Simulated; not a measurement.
Ideal-gas functions of `[NH2][GeH2][OH]` at 500 K and 1 bar, from a frequency run at PBE0-D4/def2-TZVP.

Molar mass 107.66 g/mol, point group C1 (symmetry number 1), electronic degeneracy 1, moments of inertia 34.715, 78.055, 103.933 u Å². Harmonic wavenumbers (cm⁻¹, unscaled): 130, 155, 277, 435, 531, 658, 707, 723, 789, 879, 918, 936, 1578, 2098, 2154, 3585, 3685, 3905.

Use S(trans) = R[1.5 ln M + 2.5 ln T − 1.1517]; rotational temperatures θ = 24.2544 K / I; S(rot) = R[ln(√π/σ · √(T³/θAθBθC)) + 1.5]; for each mode x = 1.438777 ν̃/T, S = R[x/(eˣ − 1) − ln(1 − e⁻ˣ)] and H = RT x/(eˣ − 1); 1 cm⁻¹ = 0.0119627 kJ/mol; R = 8.31446 J/(mol·K).

Problem. By hand: the entropy, in J/(mol·K).

Solution. Translation 178.0. Rotation: θ = 0.6987, 0.3107, 0.2334 K, giving 107.1. Vibration, mode by mode: 16.54, 15.10, 10.42, 6.97, 5.55, 4.15, 3.71, 3.58, 3.08, 2.51, 2.30, 2.21, 0.50, 0.14, 0.12, 0.00, 0.00, 0.00, in all 76.9. Electronic 0.0. Sum 362.0 J/(mol·K).

Problem. By hand: H − E and G − E in kJ/mol, counted from the electronic energy.

Solution. Zero-point energy ½ × 24143 × 0.0119627 = 144.4; thermal vibration 21.2; translation, rotation and pV give 4 RT = 16.6. H − E = 182.2 kJ/mol, and G − E = 182.2 − 500 × 362.0/1000 = 1.2 kJ/mol.

Vibration gives 21 % of the entropy, 16.5 J/(mol·K) of it from the mode under 150 cm⁻¹: soft modes count most, and the harmonic formula is weakest for them. The sum counts one conformer and one mirror image; others add a mixing term.

Wall-clock times of runs on this molecule (8 atoms): PBE0-D4/def2-TZVP relaxation, 21 s; PBE0-D4/def2-TZVP vibrational analysis, 89 s. They ran on 2 threads of Arm Neoverse V1. The hosts were shared, so the times are rough. The program was a development build.
